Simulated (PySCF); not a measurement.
Isomers of C5H11FSi2, mass 146.038 u with the commonest isotopes. Method: PBE0/pcSseg-1 in PySCF (dipole) on a GFN2-xTB geometry, gas phase. One conformer each, none proved a minimum here; rigid rotors.

Question: Order these by dipole moment, largest first.
A. `[CH3:1][SiH2:2][CH2:3][C@@H:4]1[CH:5]=[CH:6][Si@H:7]1[F:8]` with C1–Si2–C3–C4 180°, Si2–C3–C4–C5 177°
B. `[CH3:1][CH2:2][C@@H:3]([SiH3:4])[C:5]#[C:6][SiH2:7][F:8]` with C1–C2–C3–Si4 176°
C. `[CH3:1][SiH2:2][C:3]1=[CH:4][CH2:5][SiH2:6][C@@H:7]1[F:8]` with C1–Si2–C3–C4 105°, C3–C4–C5–Si6 6°, C4–C5–Si6–C7 -8°, C5–Si6–C7–F8 129°, Si2–C3–C7–Si6 172°
D. `[F:1][C@@H:2]1[SiH2:3][CH:4]=[C:5]1[CH2:6][CH2:7][SiH3:8]` with C4–C5–C6–C7 121°, C5–C6–C7–Si8 -59°

Answer: B (2.85 D), A (2.35 D), C (1.98 D), D (1.31 D).

Question: Order these by rotational constant B, smallest first.
A. `[CH3:1][CH2:2][C@@H:3]([SiH3:4])[C:5]#[C:6][SiH2:7][F:8]` with C1–C2–C3–Si4 176°
B. `[F:1][C@@H:2]1[SiH2:3][CH:4]=[C:5]1[CH2:6][CH2:7][SiH3:8]` with C4–C5–C6–C7 121°, C5–C6–C7–Si8 -59°
C. `[CH3:1][SiH2:2][C:3]1=[CH:4][CH2:5][SiH2:6][C@@H:7]1[F:8]` with C1–Si2–C3–C4 105°, C3–C4–C5–Si6 6°, C4–C5–Si6–C7 -8°, C5–Si6–C7–F8 129°, Si2–C3–C7–Si6 172°
D. `[CH3:1][SiH2:2][CH2:3][C@@H:4]1[CH:5]=[CH:6][Si@H:7]1[F:8]` with C1–Si2–C3–C4 180°, Si2–C3–C4–C5 177°

Answer: A (612.4 MHz), D (716.3 MHz), B (840.8 MHz), C (923.4 MHz).

Question: Order these by rotational constant C, smallest first.
A. `[CH3:1][SiH2:2][CH2:3][C@@H:4]1[CH:5]=[CH:6][Si@H:7]1[F:8]` with C1–Si2–C3–C4 180°, Si2–C3–C4–C5 177°
B. `[CH3:1][SiH2:2][C:3]1=[CH:4][CH2:5][SiH2:6][C@@H:7]1[F:8]` with C1–Si2–C3–C4 105°, C3–C4–C5–Si6 6°, C4–C5–Si6–C7 -8°, C5–Si6–C7–F8 129°, Si2–C3–C7–Si6 172°
C. `[F:1][C@@H:2]1[SiH2:3][CH:4]=[C:5]1[CH2:6][CH2:7][SiH3:8]` with C4–C5–C6–C7 121°, C5–C6–C7–Si8 -59°
D. `[CH3:1][CH2:2][C@@H:3]([SiH3:4])[C:5]#[C:6][SiH2:7][F:8]` with C1–C2–C3–Si4 176°

Answer: D (494.3 MHz), A (606.7 MHz), C (732.7 MHz), B (751.4 MHz).

```json
{"SMILES": "CC[C@@H]([SiH3])C#C[SiH2]F", "point group": "C1", "Ia (u·Å²)": "268.88", "Ib (u·Å²)": "825.23", "Ic (u·Å²)": "1022.36", "κ": "-0.83", "μa (D)": "2.38", "μb (D)": "1.24", "μc (D)": "0.98"}
{"SMILES": "F[C@@H]1[SiH2]C=C1CC[SiH3]", "point group": "C1", "Ia (u·Å²)": "228.34", "Ib (u·Å²)": "601.08", "Ic (u·Å²)": "689.75", "κ": "-0.85", "μa (D)": "0.79", "μb (D)": "0.96", "μc (D)": "0.42"}
{"SMILES": "C[SiH2]C[C@@H]1C=C[Si@H]1F", "point group": "C1", "Ia (u·Å²)": "193.05", "Ib (u·Å²)": "705.49", "Ic (u·Å²)": "832.93", "κ": "-0.89", "μa (D)": "1.25", "μb (D)": "1.85", "μc (D)": "0.74"}
{"SMILES": "C[SiH2]C1=CC[SiH2][C@@H]1F", "point group": "C1", "Ia (u·Å²)": "204.04", "Ib (u·Å²)": "547.31", "Ic (u·Å²)": "672.62", "κ": "-0.80", "μa (D)": "1.26", "μb (D)": "1.52", "μc (D)": "0.01"}
```

Time and hardware: 4 timed runs behind this (PBE0/pcSseg-1 NMR shielding; inputs of 19 atoms) needed 66 to 85 s of wall time each, on one thread of Arm Neoverse N1. The hosts were shared with other jobs.
